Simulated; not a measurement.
Results of a calculation; reference values are marked as such.
Al4+, configuration [He] 2s2 2p5 (the NIST ground configuration).

Code: a radial shooting solver on a logarithmic mesh with Libxc functionals. Model: non-relativistic Kohn-Sham, r2SCAN, spin-polarised, spherical densities, point nucleus; open shells are filled with parallel spins first; meta-GGA in the generalised Kohn-Sham scheme.

Energy parts (eV):
part                      energy
total                  -6419.831
kinetic                 6411.784
electron-nucleus      -14708.046
Hartree                 2329.916
exchange-correlation    -453.484

Orbitals (lengths in bohr, moments of r in powers of bohr; <r^-3> diverges for s and p1/2; r(90%) holds 90 % of the orbital's charge):
1s up: occ. 1; eigenvalue (eV) -1598.146; r(90%) 0.215; <1/r> 12.58; <r> 0.1205
1s down: occ. 1; eigenvalue (eV) -1596.193; r(90%) 0.215; <1/r> 12.59; <r> 0.1203
2s up: occ. 1; eigenvalue (eV) -180.8378; r(90%) 0.943; <1/r> 2.430; <r> 0.6016
2s down: occ. 1; eigenvalue (eV) -177.1766; r(90%) 0.950; <1/r> 2.409; <r> 0.6059
2p up: occ. 3; eigenvalue (eV) -142.0856; <r^-3> 39.50; r(90%) 0.936; <1/r> 2.323; <r> 0.5627
2p down: occ. 2; eigenvalue (eV) -137.8311; <r^-3> 38.76; r(90%) 0.949; <1/r> 2.301; <r> 0.5694

The highest occupied level is 2p down at -137.83 eV. Summed over all electrons, <r^2> = 2.899 bohr^2, which gives a Langevin (diamagnetic) susceptibility term of -2.3 x 10^-6 cm^3/mol. The spin density at the nucleus is -0.079 e/bohr^3 (1s -1.095, 2s 1.016), a Fermi contact field of -4.16 T. Spin moment in Bohr magnetons: 1. The density falls to 0.001 e/bohr^3 at r = 1.83 bohr.

Run time: the run behind this took 0.08 s (wall time) on one thread (processor not recorded).
